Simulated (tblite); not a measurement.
A geometry optimisation, step by step.

Species: C₈H₁₁ (doublet state).
Numbering: `[CH2:1]1[CH2:2][CH:3]1[C:4]1[C@H:5]2[CH2:6][CH2:7][C@@H:8]12` (hydrogens: H9, H10 on C1; H11, H12 on C2; H13 on C3; H14 on C5; H15, H16 on C6; H17, H18 on C7; H19 on C8)

Computed with GFN2-xTB (tblite), gas phase: L-BFGS steps from a force-field or distance-geometry start until the largest atomic force falls under 0.01 eV/Å. 5 of its 137 geometries are shown.

Step 0: E = -613.7199 eV, largest atomic force 2.905 eV/Å
```
atom  x, y, z in Å  |  force x, y, z in eV/Å
C1      2.454   -0.351   -1.104   -0.676  -0.429   0.482
C2      2.692    0.535    0.091    0.944  -0.575   0.251
C3      1.452   -0.290    0.060   -0.725   0.544  -1.057
C4      0.130    0.303   -0.393   -1.163  -1.843   1.921
C5     -1.019    0.459    0.580    0.316   1.327   0.906
C6     -2.371    0.904   -0.013    0.747   0.637  -0.107
C7     -2.321   -0.336   -0.891   -1.353  -0.685  -0.919
C8     -0.986   -0.716   -0.327    1.060  -1.564  -0.581
H9      2.114    0.087   -2.045    0.272  -0.117   0.420
H10     2.922   -1.324   -1.198    0.375   0.428  -0.118
H11     3.466    0.137    0.802   -0.700   0.903  -0.732
H12     2.642    1.613   -0.081    0.101  -0.544   0.320
H13     1.434   -1.194    0.722   -0.240   0.850  -0.573
H14    -0.901    0.398    1.649    0.301   0.356   0.266
H15    -2.250    1.854   -0.586   -0.598  -0.511   0.671
H16    -3.223    0.849    0.688    0.633   0.594  -0.316
H17    -2.337   -0.124   -1.975   -0.165  -0.380   0.375
H18    -3.146   -1.054   -0.590    0.985   0.605  -0.670
H19    -0.762   -1.741    0.021   -0.114   0.404  -0.539
```

Step 34: E = -614.5071 eV, largest atomic force 0.084 eV/Å
```
atom  x, y, z in Å  |  force x, y, z in eV/Å
C1      2.479   -0.357   -1.112   -0.012   0.018  -0.003
C2      2.506    0.613    0.026   -0.066  -0.016   0.049
C3      1.446   -0.451   -0.018   -0.009  -0.033   0.005
C4      0.054   -0.088   -0.283    0.030   0.027   0.061
C5     -0.973    0.328    0.680   -0.002   0.029  -0.001
C6     -2.186    0.953   -0.001   -0.032  -0.012  -0.040
C7     -2.313   -0.278   -0.920    0.009   0.006   0.015
C8     -1.134   -0.936   -0.205    0.021  -0.015  -0.066
H9      2.164    0.007   -2.078   -0.004  -0.029   0.000
H10     3.241   -1.122   -1.151   -0.017   0.019  -0.041
H11     3.290    0.527    0.762    0.019   0.007   0.009
H12     2.194    1.627   -0.170    0.015   0.012   0.010
H13     1.572   -1.299    0.659    0.009   0.017  -0.014
H14    -0.798    0.409    1.744    0.041   0.010   0.015
H15    -2.005    1.906   -0.496    0.031   0.007  -0.008
H16    -3.031    1.058    0.676    0.004   0.020  -0.012
H17    -2.144   -0.089   -1.980   -0.014  -0.020   0.018
H18    -3.247   -0.819   -0.794   -0.040   0.008  -0.003
H19    -1.123   -1.980    0.072    0.017  -0.056   0.005
```

Step 68: E = -614.5247 eV, largest atomic force 0.104 eV/Å
```
atom  x, y, z in Å  |  force x, y, z in eV/Å
C1      2.446   -0.232   -1.145   -0.027  -0.027   0.013
C2      2.488    0.569    0.118   -0.004   0.005  -0.067
C3      1.454   -0.512   -0.033    0.028  -0.026  -0.057
C4      0.056   -0.159   -0.237    0.011  -0.005  -0.012
C5     -0.976    0.346    0.675    0.029  -0.017   0.014
C6     -2.126    0.981   -0.103   -0.011  -0.018  -0.022
C7     -2.322   -0.335   -0.884    0.025   0.002   0.031
C8     -1.155   -0.972   -0.123   -0.009   0.039  -0.048
H9      2.081    0.239   -2.046    0.015  -0.007   0.061
H10     3.221   -0.966   -1.313   -0.019   0.059  -0.026
H11     3.321    0.424    0.790   -0.054  -0.074   0.050
H12     2.149    1.593    0.072   -0.042  -0.019   0.015
H13     1.628   -1.457    0.487   -0.013   0.080   0.010
H14    -0.834    0.485    1.737    0.062   0.055   0.041
H15    -1.839    1.851   -0.695    0.002  -0.048  -0.018
H16    -2.980    1.248    0.518    0.039  -0.056  -0.002
H17    -2.189   -0.275   -1.966   -0.027  -0.022   0.087
H18    -3.271   -0.815   -0.653    0.018   0.018  -0.085
H19    -1.162   -2.003    0.211   -0.023   0.062   0.016
```

Step 102: E = -614.6443 eV, largest atomic force 0.086 eV/Å
```
atom  x, y, z in Å  |  force x, y, z in eV/Å
C1      2.377    0.287   -1.059    0.023   0.036  -0.010
C2      2.465    0.146    0.420   -0.059  -0.049   0.038
C3      1.438   -0.676   -0.356   -0.011   0.007   0.026
C4      0.038   -0.364   -0.346   -0.016  -0.002  -0.030
C5     -0.826    0.587    0.349   -0.008   0.021   0.000
C6     -2.043    0.937   -0.508   -0.028  -0.011   0.009
C7     -2.391   -0.560   -0.628    0.003  -0.004  -0.002
C8     -1.180   -0.914    0.243   -0.015   0.005  -0.023
H9      1.936    1.192   -1.446    0.010  -0.004  -0.016
H10     3.163   -0.119   -1.676    0.034  -0.025   0.013
H11     3.304   -0.385    0.844    0.002  -0.023  -0.012
H12     2.102    0.950    1.040   -0.024   0.025  -0.032
H13     1.660   -1.733   -0.464    0.012   0.022  -0.034
H14    -0.526    1.177    1.202    0.018   0.001   0.058
H15    -1.813    1.450   -1.440   -0.005   0.001  -0.014
H16    -2.799    1.500    0.036    0.012   0.025  -0.001
H17    -2.362   -0.968   -1.638    0.007  -0.023   0.027
H18    -3.342   -0.813   -0.164    0.014  -0.011  -0.004
H19    -1.209   -1.685    1.001    0.031   0.011   0.006
```

Step 136: E = -614.6556 eV, largest atomic force 0.007 eV/Å
```
atom  x, y, z in Å  |  force x, y, z in eV/Å
C1      2.437    0.313   -1.022   -0.002  -0.001   0.004
C2      2.419    0.094    0.451   -0.003   0.000  -0.004
C3      1.430   -0.655   -0.438    0.002  -0.002   0.000
C4      0.029   -0.330   -0.466   -0.002   0.000   0.003
C5     -0.806    0.620    0.269    0.000   0.001  -0.005
C6     -2.083    0.929   -0.513    0.000   0.001   0.004
C7     -2.419   -0.575   -0.566    0.002  -0.002  -0.001
C8     -1.141   -0.890    0.212    0.003  -0.004  -0.001
H9      2.056    1.251   -1.396   -0.003   0.002  -0.002
H10     3.254   -0.093   -1.599    0.003   0.000   0.001
H11     3.212   -0.481    0.902    0.003   0.000   0.002
H12     2.030    0.880    1.079    0.002  -0.003  -0.002
H13     1.641   -1.708   -0.594   -0.001   0.001   0.000
H14    -0.466    1.224    1.099    0.002   0.001   0.000
H15    -1.921    1.413   -1.475   -0.001  -0.004   0.004
H16    -2.805    1.505    0.062   -0.004   0.006  -0.001
H17    -2.465   -1.016   -1.561   -0.002   0.000  -0.003
H18    -3.325   -0.828   -0.020    0.001   0.000  -0.001
H19    -1.089   -1.645    0.984    0.000   0.001   0.001
```

Q: Summarise the path.

A: The energy falls by 90.29 kJ/mol from step 0 to step 136; nine tenths of that is first reached at step 76. It rises by more than 0.2 meV at step 81. The largest force goes from 2.905 to 0.007 eV/Å. Among the bonds C3–C4 changes most, from 1.518 to 1.438 Å; the atoms move by 0.936 Å rms after alignment.

What follows is the cost of the whole relaxation. Time: 0.68 s. Hardware: one thread of an Arm Neoverse V2, shared host.
